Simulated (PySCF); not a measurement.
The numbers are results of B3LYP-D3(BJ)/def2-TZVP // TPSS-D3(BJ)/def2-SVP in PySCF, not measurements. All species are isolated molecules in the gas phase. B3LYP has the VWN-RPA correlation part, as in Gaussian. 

Reference species: [Cu(NH3)(CN)] (neutral, multiplicity 1).

```
Item              Value
-------------  --------
HOMO           -7.01 eV
HOMO–LUMO gap   5.59 eV
LUMO           -1.42 eV
```

After one change: the HOMO rises by 0.73 eV; the HOMO–LUMO gap falls by 0.54 eV; the LUMO goes up by 0.19 eV.

Which change was made? The new species is one of these.
(A) [Cu(CO)(CH3)]
(B) [Cu(NH3)(Cl)]
(C) [Cu(C2H4)(H)]
(D) [Cu(CNH)(H)]

B, [Cu(NH3)(Cl)]
